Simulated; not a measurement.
The structure below was handed to an optimiser as a first guess. [disilylmethane]+ (intended: bonds 2 C–H, 2 C–Si, 6 H–Si), flat 2D drawing taken as the geometry.

```xyz
11

Si     1.9004    -0.0003     0.0000
C     -0.0003    -0.0003     0.0000
Si    -1.9010    -0.0003     0.0000
H      3.3679    -0.0003     0.0000
H      1.9004    -1.4647     0.0000
H      1.9004     1.4641     0.0000
H     -0.0003     1.0901     0.0000
H     -0.0003    -1.0907     0.0000
H     -3.3653    -0.0003     0.0000
H     -1.9010    -1.4647     0.0000
H     -1.9010     1.4672     0.0000
```
Charge +1, spin multiplicity 2.

Q: What does the optimisation end at, by PBE0/def2-TZVP, unrestricted?

A: After 73 energy evaluations the energy has fallen by 518.1 kJ/mol and it ends as separated CH5Si + H3Si (closest contact H8···H10 15.0 Å, total charge +1). Against the intended bonding: No longer counted as bonds: C2–Si3 (1.90 → 16.36 Å). The end point (C1): no bound minimum reached, the pieces drift apart.

Final geometry:
```xyz
11

Si     7.0650    -0.0142     0.1714
C      5.2718     0.0277    -0.3089
Si   -11.0789    -0.0043     0.0866
H      7.8202    -0.0363    -1.1160
H      7.3388    -1.2528     0.9365
H      7.3996     1.2116     0.9323
H      4.7268     0.9536    -0.4720
H      4.6904    -0.8725    -0.4896
H    -12.5488    -0.0227     0.0865
H    -10.3266    -1.2676     0.0865
H    -10.3585     1.2774     0.0865
```

Another start of this set ends 160.2 kJ/mol lower at this level (the intended structure, bonds 2 C–H, 2 C–Si, 6 H–Si; C2). At the end point <S²> = 0.76. The run left the plane of its flat start without a push: numerical noise or an electronic solution of lower symmetry broke it. The dipole moment shows the charge shared between the two distant pieces rather than held by one: this is the delocalisation error of PBE0, which makes the pieces repel and puts the energy of this end point too low. Distances between the pieces and their soft modes are only loosely converged. Bonds are judged by distance (1.2 times the sum of covalent radii, 1.32 for bridging hydrogen, 1.5 where pieces are held stiffly; atoms across a flat four-ring of two O, N, S or halogen bridges, and doubly bridged s-block atoms, are not joined).

The first relaxation and Hessian took very roughly 12 core-minutes.
